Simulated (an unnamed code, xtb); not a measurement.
Ranking isomers of C3H2OZn

5 gas-phase structures of C3H2OZn, found in a search over its isomers (lower ones may exist). Each was relaxed with GFN2-xTB:

A. `C#C[C](=O)[ZnH]`, a singlet
B. `O=CC#[C][ZnH]`, a singlet
C. a singlet given by its coordinates
D. a singlet given by its coordinates
E. `O=[C]1C=[CH][Zn]1`, a singlet

C (Å):

```xyz
7

C    -1.6114   -2.9016    0.6362
C    -1.0999   -0.4760    1.1720
C    -1.6696   -1.6508    0.9475
O    -1.6659   -4.0828    0.7382
Zn   -2.8460   -2.2747   -1.1175
H    -1.6250    0.3003    1.7065
H    -0.1050   -0.2297    0.8225
```

Close contacts (Å): C1–C3 1.29, C1–O4 1.19, C1–Zn5 2.23, C2–C3 1.32, C3–Zn5 2.46, C2–H6 1.08, C2–H7 1.08.

D (Å):

```xyz
7

C     0.3489   -1.3875    1.2828
C     0.1431   -0.4362    0.5735
C    -0.0544    0.5636   -0.4470
O    -0.9624    0.5546   -1.2630
Zn   -0.7864    1.9092    1.3057
H     0.8456    1.2048   -0.5935
H     0.5285   -2.1828    1.9455
```

Close contacts (Å): C1–C2 1.20, C2–C3 1.44, C3–O4 1.22, C3–Zn5 2.33, C1–H7 1.05, C3–H6 1.11.

Q: Make a reasoned guess at their ranking by r2SCAN-D4/def2-SVP single-point energy.

A: Calculated order at r2SCAN-D4/def2-SVP: B (0.000), E (0.042), C (0.358), D (0.861), A (0.996) eV. Less than 1 kcal/mol parts B and E, so the order within that pair means little.

Energies above the lowest of each column, in eV; the last columns are at B3LYP-D3(BJ)/def2-SVP geometries and were run for some of them only (a dash: not run or not comparable):

```
structure  GFN2-xTB  HF/STO-3G  r2SCAN-D4/def2-SVP  B3LYP-D3(BJ)/def2-SVP  CCSD(T)/def2-SVP + ΔMP2/def2-TZVPP
        B     0.702      3.184               0.000                  0.000                               0.000
        E     0.651      0.000               0.042                  0.133                               0.340
        C     0.000      4.549               0.358          not converged                                   –
        D     0.427      4.478               0.861                      –                                   –
        A     1.109      2.830               0.996                      –                                   –
```

CCSD(T)/def2-SVP + ΔMP2/def2-TZVPP puts B lowest of those it was run on; GFN2-xTB picks C, HF/STO-3G picks E. Some further structures that were screened fall inside this span and aren't listed. Frequencies (B3LYP-D3(BJ)/def2-SVP) were run for B, E alone. Large T1 diagnostics make some coupled-cluster values less sure. ΔMP2 is the change of the MP2 energy from the smaller to the larger basis.

Over these structures GFN2-xTB departs from r2SCAN-D4/def2-SVP by 0.423 eV on average once a common shift is removed. The r2SCAN-D4/def2-SVP energy: about 4.8 s on a shared host (unnamed code).

Hardware used for the timed runs behind this: one thread of Intel Xeon at 2.5 GHz (Skylake/Cascade Lake). The machines were shared with other jobs. The unnamed code was a development build.
